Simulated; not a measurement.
Consider the redistribution: `OB[SiH2][AlH2]` + `[CH3][Mo](=[O])(=[O])[Cl]` → `CB[SiH2][AlH2]` + `[O]=[Mo](=[O])([OH])[Cl]`.

Isolated molecules relaxed with PBE0-D4/def2-TZVP; ΔE leaves out vibrations. CBS: MP2 limit from def2 TZ/QZ plus the TZ coupled-cluster correction, frozen cores. Functionals use def2-TZVPP. def2 core potentials past Kr. For Mo outer-core shells are correlated without core-valence functions, which leaves a few kJ/mol of doubt a bond. Each species was taken in one conformer, which may not be the lowest.

```
             level  ΔE (kJ/mol)
           PBE0-D4         25.2
        r2SCANh-D4         21.1
           ωB97M-V         29.5
            B2PLYP         27.8
          PBE-QIDH         29.2
CCSD(T)/def2-TZVPP         35.4
SCS-MP2/def2-QZVPP         32.5
      HF/CBS(def2)         36.7
```

Problem. What does CCSD(T)/CBS give? (An estimate is asked.)

Solution. Computed: +34.1 kJ/mol. The listed levels differ from it by -8.9, -13.0, -4.6, -6.3, -4.9, 1.3, -1.6, 2.6 kJ/mol.

Largest T1 diagnostic among the species: 0.025, so the coupled-cluster value is less sure than usual.

From PBE to PBE0 (25 % exact exchange), in def2-TZVPP and without D4, ΔE moves by +4.9 kJ/mol. Leaving LDA and LC-ωPBE aside and taking each functional with its dispersion term where it has one, the values, not all of them listed here, spread over 15.7 kJ/mol, from B97M-V to BHLYP-D4. At CCSD(T), def2-SVP lies +9.2 kJ/mol from the extrapolated value and def2-TZVPP +1.3 kJ/mol.

CCSD(T)/CBS has its own doubt, a few kJ/mol and more with outer-core shells, so smaller differences from it don't rank the levels.

Wall times of runs on species here (6 to 12 atoms): PBE0-D4/def2-TZVPP single point (4 runs), 1.4 to 11 s each on 2 to 4 threads; CCSD(T)/def2-TZVPP single point (4 runs), 17 s to 11 min each on 2 to 4 threads, plus one NVIDIA H100 GPU for one of the runs. They ran on AMD EPYC 9B45 or Arm Neoverse V1 (where recorded). Some hosts and some GPUs were shared, so the times are rough. The program was a development build.
